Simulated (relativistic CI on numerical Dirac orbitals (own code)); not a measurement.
**Slater and spin-orbit integrals, Lr14+**

Calculated at this level of theory: Dirac-Coulomb-Breit CI, orbitals from a KLI potential per configuration, model QED, unscaled Slater integrals (own radial code, finite nucleus).

Slater integrals F^k, G^k are unscaled and averaged over j, outside the closed core [Xe] 4f14 5d10; ζ comes from projecting the Hamiltonian with its Breit term on Σ l·s of the shell.

- 5f⁸6s²6p: F^2(5f,5f) = 125450, F^4(5f,5f) = 84293, F^6(5f,5f) = 62869, ζ(5f) = 7373.5, F^2(5f,6p) = 82621, G^2(5f,6p) = 41788, G^4(5f,6p) = 33833, ζ(6p) = 172190 cm⁻¹; <r>(5f) = 0.8156, <r^2>(5f) = 0.7621, <r>(6p) = 1.193, <r^2>(6p) = 1.581 (bohr units).
- 5f¹⁰6s: F^2(5f,5f) = 123850, F^4(5f,5f) = 83126, F^6(5f,5f) = 61951, ζ(5f) = 6952.7, G^3(5f,6s) = 55408 cm⁻¹; <r>(5f) = 0.8262, <r^2>(5f) = 0.7823, <r>(6s) = 1.053, <r^2>(6s) = 1.229 (bohr units).
- 5f⁸6s²7s: F^2(5f,5f) = 126240, F^4(5f,5f) = 84900, F^6(5f,5f) = 63355, ζ(5f) = 7348.3, G^3(5f,7s) = 9662.5 cm⁻¹; <r>(5f) = 0.8112, <r^2>(5f) = 0.7534, <r>(7s) = 1.826, <r^2>(7s) = 3.681 (bohr units).

Averages of the first 4 configurations, taken without configuration mixing, which lowers the lowest level and can move excited configurations by several eV; other configurations of the list can lie among them:

| Configuration | Parity | States | Average energy above the lowest level (eV) |
| --- | --- | --- | --- |
| 5f⁸6s²6p | odd | 18018 | 36.9 |
| 5f¹⁰6s | even | 2002 | 70.7 |
| 5f⁸6s²7s | even | 6006 | 123.4 |
| 5f⁸6s²8s | even | 6006 | 183.8 |

Timing: the run behind this took 3.6 s of wall time on one thread (processor not recorded).
